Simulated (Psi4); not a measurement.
H₃B₃Cl₃N₃, charge +1, doublet (typed; the unrestricted solution is spin-contaminated), at a GFN2-xTB geometry (a state made from the parent by changing its charge; the spin is typed, not shown lowest).

Here is a job for Psi4.
```
memory 2 GB

molecule mol {
1 2
Cl   -1.651324   -2.578647   -0.803901
B    -0.749138   -1.169826   -0.364697
N    -1.398382    0.072670   -0.129615
B    -0.679033    1.244044    0.232320
Cl   -1.496793    2.742245    0.512104
N     0.733512    1.145425    0.357090
B     1.428171   -0.074218    0.132377
Cl    3.148117   -0.163598    0.291798
N     0.664870   -1.218095   -0.227475
H    -2.404911    0.124976   -0.222910
H     1.261480    1.969882    0.614117
H     1.143431   -2.094858   -0.391207
}

set {
  basis sto-3g
  reference uhf
  freeze_core true
  mp2_type conv
  scf_type pk
  puream true
  d_convergence 1e-8
}

energy('ccsd(t)')
print_variables()
```

Problem. What does this run give for the total energy, nuclear repulsion energy, MP2 correlation energy, number of basis functions, SCF-reference <S^2>, coupled-cluster correlation energy (without the perturbative part)?

Solution. 
* **total energy**: -1600.3622 Eh
* **nuclear repulsion energy**: 603.5738 Eh
* **MP2 correlation energy**: -0.2896 Eh
* **number of basis functions**: 60
* **SCF-reference <S^2>**: 0.885
* **coupled-cluster correlation energy (without the perturbative part)**: -0.3511 Eh

These values belong to the state on which the SCF converged, which isn't shown to be the lowest.

Problem. Roughly what does it cost on one core?

Solution. about 30 core-seconds (a rough figure).
